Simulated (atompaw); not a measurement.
How hard is this Pd PAW (atompaw) potential?

- Element: Pd (Z = 46)
- Generator: atompaw 4.2.0.5
- Type: PAW
- Functional: PBE
- Relativity: scalar-relativistic
- Frozen core: [Kr]
- Valence charge: 10
- Reference configuration: 4d9 5s1 5p0
- Partial waves: 5s (bound): rc 3.00 bohr; 5s channel at 0.2 Ry: rc 3.00 bohr; 5p (bound, empty): rc 3.00 bohr; 5p channel at 1.6 Ry: rc 3.00 bohr; 4d (bound): rc 3.00 bohr; 4d channel at -0.15 Ry: rc 3.00 bohr
- Local potential: bessel scheme, radius 2.80 bohr
- Core correction: smooth core density matched at 2.35 bohr
- Augmentation charge: sinc compensation charge, radius 2.30 bohr; PAW radius 3.00 bohr; waves and projectors: custom rrkj gramschmidtortho

The pseudo-atom Hamiltonian at the reference potential is diagonalised in spherical Bessel functions j_l(qr) that vanish at 20 bohr, with q² up to the cutoff. All-electron valence levels (Ry): 5s -0.3201, 5p -0.0582, 4d -0.4915.

**Question.** How do the lowest levels (Ry) of each channel move with the cutoff, and are there ghosts?

**Answer.**

| cutoff (Ry) | s #1 | s #2 | p #1 | p #2 | d #1 | d #2 | f #1 | Σ f·Δε (mRy) |
| --- | --- | --- | --- | --- | --- | --- | --- | --- |
| 8 | -0.3201 | 0.0090 | -0.0581 | 0.0548 | -0.4877 | 0.0617 | 0.1099 | 34.6 |
| 10 | -0.3201 | 0.0090 | -0.0581 | 0.0547 | -0.4907 | 0.0615 | 0.1099 | 7.3 |
| 12 | -0.3201 | 0.0090 | -0.0581 | 0.0547 | -0.4913 | 0.0613 | 0.1099 | 1.6 |
| 15 | -0.3201 | 0.0090 | -0.0581 | 0.0547 | -0.4914 | 0.0610 | 0.1099 | 1.4 |
| 18 | -0.3201 | 0.0090 | -0.0581 | 0.0547 | -0.4915 | 0.0608 | 0.1099 | 0.4 |
| 21 | -0.3201 | 0.0090 | -0.0581 | 0.0547 | -0.4915 | 0.0608 | 0.1099 | 0.2 |
| 25 | -0.3201 | 0.0090 | -0.0581 | 0.0547 | -0.4915 | 0.0608 | 0.1099 | 0.2 |
| 400 | -0.3201 | 0.0090 | -0.0581 | 0.0547 | -0.4915 | 0.0608 | 0.1099 | 0.0 |

Result: no extra level below or beside the all-electron valence levels (s, p, d, f tested); 10 mRy is reached at 10 Ry and 1 mRy at 18 Ry.

Cost: the atompaw run behind this took 9.7 s of wall time on one thread (processor not recorded).
